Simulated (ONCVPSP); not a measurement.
## What the settings do to the ONCV potential of Pr

Base potential:

```
Element                 : praseodymium
Generator               : ONCVPSP 4.0.1
Type                    : optimised norm-conserving Vanderbilt (ONCV)
Functional              : LDA (Perdew-Wang 92)
Relativity              : scalar-relativistic
Frozen core             : [Xe]
Valence charge          : 5
Reference configuration : 4f3 6s1.5 (charge +0.5)
Partial waves           : 6s: rc 3.95 bohr, ncon 3, nbas 7, qcut 1.7 1/bohr, 2 projectors, debl 2.4 Ha; p scattering state at 0.21 Ha: rc 3.20 bohr, ncon 3, nbas 6, qcut 2.7 1/bohr, 2 projectors, debl 2.9 Ha; d scattering state at 0.31 Ha: rc 3.60 bohr, ncon 3, nbas 6, qcut 2.5 1/bohr, 2 projectors, debl 0.9 Ha; 4f: rc 1.75 bohr, ncon 5, nbas 9, qcut 10.8 1/bohr, 3 projectors, debl 3.9 Ha
Local potential         : polynomial inside 1.25 bohr (lpopt 5, dvloc0 2 Ha)
Core correction         : none
```

In the p channel the program set the typed energies aside and used 0.050, 2.950 Ha. In the d channel the program set the typed energies aside and used -0.174, 0.726 Ha.

Cutoffs, loose and tight: the cutoffs (Ha) at which the residual kinetic energy of the hardest occupied pseudo-wave falls to 1 and 0.1 mHa per electron. They do not see the model core or the augmentation charge, which bear on the density cutoff. Test errors are all-electron minus pseudo excitation energies from the reference, over the configurations 4f3 6s2; 4f3 6s1; 4f3 6s0; 4f2 6s0. A dash means not determined; rows that change the core or the reference have their own tests.

A true bound ghost makes a file unfit for plane-wave use even where its test errors are small: the radial tests pick states by their node count and pass the ghost by.

```csv
change,outcome,"cutoff, loose","cutoff, tight",bound ghosts,GHOST(+) flags above zero,largest test error (meV)
base,"generated, projector energies reset by the program",48 Ha,53 Ha,"s, p","s, p",tests left out (the all-electron energies of this program are off by 10 to 40 meV for near-neutral 4f atoms)
s: qcut 1.2; p: qcut 1.8; d: qcut 1.7; f: qcut 7.3,"generated, projector energies reset by the program",106 Ha,118 Ha,"s, p","s, p",tests left out (the all-electron energies of this program are off by 10 to 40 meV for near-neutral 4f atoms)
s: qcut 1.4; p: qcut 2.2; d: qcut 2; f: qcut 8.6,"generated, projector energies reset by the program",55 Ha,107 Ha,"s, p","s, p",tests left out (the all-electron energies of this program are off by 10 to 40 meV for near-neutral 4f atoms)
s: qcut 1.5; p: qcut 2.4; d: qcut 2.3; f: qcut 9.8,"generated, projector energies reset by the program",43 Ha,50 Ha,"s, p","s, p",tests left out (the all-electron energies of this program are off by 10 to 40 meV for near-neutral 4f atoms)
s: qcut 1.6; p: qcut 2.6; d: qcut 2.4; f: qcut 10.4,"generated, projector energies reset by the program",46 Ha,51 Ha,"s, p","s, p",tests left out (the all-electron energies of this program are off by 10 to 40 meV for near-neutral 4f atoms)
s: qcut 1.9; p: qcut 3; d: qcut 2.8; f: qcut 12.1,"failed: ERROR pspot: first pseudo wave function has node, program will stop",–,–,–,–,–
s: qcut 2.1; p: qcut 3.4; d: qcut 3.1; f: qcut 13.5,"failed: ERROR pspot: first pseudo wave function has node, program will stop",–,–,–,–,–
s: qcut 2.2; p: qcut 3.5; d: qcut 3.3; f: qcut 14.2,"failed: ERROR pspot: first pseudo wave function has node, program will stop",–,–,–,–,–
s: qcut 2.5; p: qcut 3.9; d: qcut 3.6; f: qcut 15.8,"failed: ERROR pspot: first pseudo wave function has node, program will stop",–,–,–,–,–
```

Cost: 9 timed runs behind this (4 unconverged or failed) lasted 0.51 to 5.5 s of wall time each (median 5.1 s), on one thread (processor not recorded).
